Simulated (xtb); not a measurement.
C4H9O2Si, charge +1, singlet, at a GFN2-xTB geometry (a state made from the parent by changing its charge), atoms displaced at random by about 0.02 Å a coordinate. Base run: GFN2-xTB run with xtb.

Here is a job for xtb.
```
$ xtb mol.xyz --gfn 2 --chrg 1 --opt --json

# file mol.xyz
16

C     -2.79486063    -0.71491192     0.02774102
C     -1.52175438    -1.16540207     0.12821900
Si    -0.02473328    -0.12008288     0.02068853
O      1.48002972    -0.57974857     0.12935844
C      2.32887720    -1.70242248     0.28804537
O     -0.25798131     1.40869228    -0.17424825
C      0.31224384     2.69203021    -0.39144641
H     -2.99068637     0.36811665    -0.09313902
H     -3.64556641    -1.37678649     0.17115265
H     -1.40644278    -2.22281701     0.28680155
H      2.20195294    -2.14615347     1.23092541
H      3.35622250    -1.30688885     0.23205213
H      2.18943023    -2.42644945    -0.52358477
H      1.39294646     2.64838848    -0.26157922
H      0.01164015     3.04896499    -1.40348756
H     -0.09194025     3.37133723     0.35359137
```

The base run was repeated with changes; each row names its change, and settings that it needs were set with it.

```tsv
change	ΔE vs base (mEh)	optimiser steps
base	0.000	8
opt level = tight	-0.001	9
engine = inertial	0.013	-
opt level = extreme	-0.003	22
alpb = cs2	…	9
opt level = loose	0.042	5
engine = lbfgs	0.000	-
opt level = lax	0.004	7
opt level = vtight	-0.002	14
alpb = toluene	…	9
```

Question: Some entries are withheld; supply them.

Answer: 
- alpb = cs2, ΔE vs base (mEh): -50.296
- alpb = toluene, ΔE vs base (mEh): -59.768
